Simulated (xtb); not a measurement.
The xtb input for GeBr2 in its triplet state (an excited state; the ground state is a closed-shell singlet):
```
$ xtb mol.xyz --gfn 1 --uhf 2 --alpb chcl3 --json

# file mol.xyz
3

Ge     0.01662620     0.00626078     1.00353305
Br     1.08727208    -1.65040649    -0.46661885
Br    -1.10247318     1.64468236    -0.45089707
```

Question: What is the computed dipole moment (GFN1-xTB with ALPB(chcl3) (xtb))?

Answer: 3.09 D

Question: Give the partial charges in atom order at the level GFN1-xTB with ALPB(chcl3).

Answer: Ge1 0.20, Br2 -0.10, Br3 -0.10

Question: What is the computed total energy (GFN1-xTB with ALPB(chcl3))?

Answer: -9.4138 Eh
